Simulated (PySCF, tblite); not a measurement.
Isomers of [C5H9NO2]+ (charge +1 and doublet state), one GFN2-xTB conformer each. Single-point energies are computed at B3LYP/pcH-1 (PySCF, gas phase, no added dispersion term), electronic only. GFN2-xTB treats the open shell by occupation alone, and not every SCF solution was tested for stability.

```csv
SMILES,GFN2-xTB relative energy (kcal/mol)
CNC(=[O+])[C@@H](C)C=O,18.1
NC(=[O+])[C@@H]1CCOC1,0.0
CO[C@@H]1C[C@H]1C(N)=[O+],16.0
```

Conformers: `[CH3:1][NH:2][C:3](=[O+:4])[C@@H:5]([CH3:6])[CH:7]=[O:8]` (charge +1 and doublet state) with C1–N2–C3–O4 -16°, N2–C3–C5–C6 -89°, C3–C5–C7–O8 -33°; `[NH2:1][C:2](=[O+:3])[C@@H:4]1[CH2:5][CH2:6][O:7][CH2:8]1` (charge +1 and doublet state) with H–N1–C2–O3 -174° and -3°, N1–C2–C4–C5 -179°, C2–C4–C5–C6 -102°, C4–C5–C6–O7 -8°, C5–C6–O7–C8 -5°, C6–O7–C8–C4 17°; `[CH3:1][O:2][C@@H:3]1[CH2:4][C@H:5]1[C:6]([NH2:7])=[O+:8]` (charge +1 and doublet state) with C1–O2–C3–C4 -153°, C4–C5–C6–N7 -140°, C5–C6–N7–H 2° and 174°.

What does B3LYP/pcH-1 give for the same structures?

```tsv
SMILES	B3LYP/pcH-1 E (Eh)	B3LYP/pcH-1 (kcal/mol)	GFN2-xTB (kcal/mol)	point group
NC(=[O+])[C@@H]1CCOC1	-400.85436	0.0	0.0	C1
CNC(=[O+])[C@@H](C)C=O	-400.85163	1.7	18.1	C1
CO[C@@H]1C[C@H]1C(N)=[O+]	-400.83989	9.1	16.0	C1
```

Both levels put the same isomer lowest; measured from each level's own lowest isomer, the values differ by up to 16.4 kcal/mol (CNC(=[O+])[C@@H](C)C=O: 18.1 against 1.7). As drawn, the highest has a three-membered ring, which the lowest lacks. Neighbours under 5.0 kcal/mol apart (NC(=[O+])[C@@H]1CCOC1 and CNC(=[O+])[C@@H](C)C=O) can change places with a better method, another conformer or zero-point energy.

What happens when harmonic zero-point energies from GFN2-xTB frequencies are added?

| SMILES | ZPE (kcal/mol) | electronic (kcal/mol) | with ZPE (kcal/mol) |
| --- | --- | --- | --- |
| NC(=[O+])[C@@H]1CCOC1 | 85.5 | 0.0 | 0.4 |
| CNC(=[O+])[C@@H](C)C=O | 83.3 | 1.7 | 0.0 |
| CO[C@@H]1C[C@H]1C(N)=[O+] | 84.0 | 9.1 | 8.1 |

The zero-point energies span 2.2 kcal/mol. CNC(=[O+])[C@@H](C)C=O becomes the lowest.

Wall times with 17 atoms in the input: PySCF (3 runs), 56 to 93 s each. They ran on one thread of Arm Neoverse V2 or Intel Xeon 6975P-C. The times give a sense of scale. The hosts were shared, so the times are rough.
